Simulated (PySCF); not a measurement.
## Substituent chemical shifts

Parent skeleton `[CH3:1][SiH:2]([NH2:3])[NH2:4]`; one hydrogen on atom 1 is replaced by X. Hydrogens on one atom are averaged.

[PySCF 2.14: shieldings: GIAO PBE0/pcSseg-1; GFN2-xTB geometry; relativity neglected; equivalent nuclei averaged; one conformer; no solvent model]

δ = σ(ref) − σ, references computed at the same level: 13C, 29Si, 1H against TMS; NH3 for 15N.

Known members:
| X | C1 | Si2 | N3/N4 | H(C1) | H(Si2) |
| --- | --- | --- | --- | --- | --- |
| OSiMe3 | 56.9 | -28.1 | 19.6 | 3.33 | 4.71 |
| 2-furyl | 25.0 | -18.1 | 18.4 | 2.14 | 5.01 |
| 2-thienyl | 22.7 | -27.3 | 28.1 | 2.45 | 4.98 |
| CONMe2 | 26.6 | -28.2 | 29.7 | 1.72 | 5.11 |
| CF=CF2 | 21.6 | -25.2 | 18.6 | 1.52 | 5.19 |

Four more derivatives gave (δ, ppm):
| compound | C1 | Si2 | N3/N4 | H(C1) | H(Si2) |
| --- | --- | --- | --- | --- | --- |
| 1 | 23.7 | -18.7 | 16.2 | 0.83 | 5.32 |
| 2 | 65.5 | -24.8 | 16.5 | 2.93 | 5.15 |
| 3 | 40.5 | -29.7 | 27.3 | 3.48 | 5.02 |
| 4 | 14.3 | -21.5 | 26.3 | 0.72 | 5.33 |

Their substituents are CH2CN, CH2F, N-pyrrolyl, OC2H5. Which is which?

Answers

1: X = CH2F (N[SiH](N)CCF); 2: X = OC2H5 (CCOC[SiH](N)N); 3: X = N-pyrrolyl (N[SiH](N)Cn1cccc1); 4: X = CH2CN (N#CCC[SiH](N)N).

Experimental scales use liquid or dissolved standards, which lie at an offset from isolated NH3 (liquid NH3: subtract about 20 ppm).

Timing: 9 timed runs behind this (PBE0/pcSseg-1 NMR shielding; inputs of 15 to 25 atoms) needed 26 s to 1.9 min of wall time each (median 62 s), on one thread of Arm Neoverse N1 or Arm Neoverse V2. The hosts were shared with other jobs, which can slow a run.
